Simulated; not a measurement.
The numbers below are computed, except where a source is named.
Ar I, 18 electrons, occupied as [Ar] (the NIST ground configuration).

Level of theory: scalar-relativistic Kohn-Sham, r2SCAN, spin-polarised, spherical densities, finite nucleus; meta-GGA in the generalised Kohn-Sham scheme; Fermi nuclear charge, rms radius 3.4274 fm (a radial shooting solver on a logarithmic mesh with Libxc functionals).

Energy parts (Ry):
part                       energy
total                 -1058.81821
kinetic                1064.38675
electron-nucleus      -2526.08616
Hartree                 464.89609
exchange-correlation    -62.01488

Orbitals (lengths in bohr, moments of r in powers of bohr; <r^-3> diverges for s and p1/2; r(90%) holds 90 % of the orbital's charge):
1s: occ. 2; eigenvalue (Ry) -230.4813; <r^2> 0.009893; r(90%) 0.153
2s: occ. 2; eigenvalue (Ry) -22.23917; <r^2> 0.2019; r(90%) 0.643
2p: occ. 6; eigenvalue (Ry) -17.14310; <r^2> 0.1757; r(90%) 0.622; <r^-3> 127.0
3s: occ. 2; eigenvalue (Ry) -1.86672; <r^2> 2.323; r(90%) 2.15
3p: occ. 6; eigenvalue (Ry) -0.78726; <r^2> 3.302; r(90%) 2.62; <r^-3> 9.879

The highest occupied level is 3p at -10.711 eV. For comparison, the ionisation energy in NIST's Atomic Spectra Database is 15.760 eV (measured). In exact Kohn-Sham theory the highest level is minus the ionisation energy, but local and semilocal functionals leave it too shallow, through self-interaction and a potential that decays too fast; potentials with the right tail come closer.

Timing: the run behind this took 0.08 s of wall time on one thread (processor not recorded).
